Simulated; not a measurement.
Question: Charge is removed step by step from the 6s1/2 level of neutral americium, starting from [Rn] 5f7 7s2. All-electron calculation, Dirac Kohn-Sham, PBE, spin-unpolarised, spherical densities, finite nucleus; open shells are shared between the two j in proportion to 2j + 1; Fermi nuclear charge, rms radius 5.9048 fm. Program: a radial shooting solver on a logarithmic mesh with Libxc functionals. At the starting occupation the eigenvalue is -50.430 eV. Estimate the energy to remove one whole electron from this level, the eigenvalue at the end, and how far E(n) bends from a straight line.

Answer: Delta-SCF 55.656 eV; final eigenvalue -61.228 eV; the deviation from the straight line is -1.355 eV at 0.5 electron removed, the largest on the grid computed. Slater's transition state (half an electron removed) gives 55.571 eV. Integrating minus the eigenvalue over the occupation (Janak's theorem) gives 55.656 eV. The mean slope of the eigenvalue, de/dn, is 10.8 eV per electron.

Cost: 11 timed runs behind this took 0.27 to 0.29 s of wall time each (median 0.28 s), on one thread (processor not recorded).
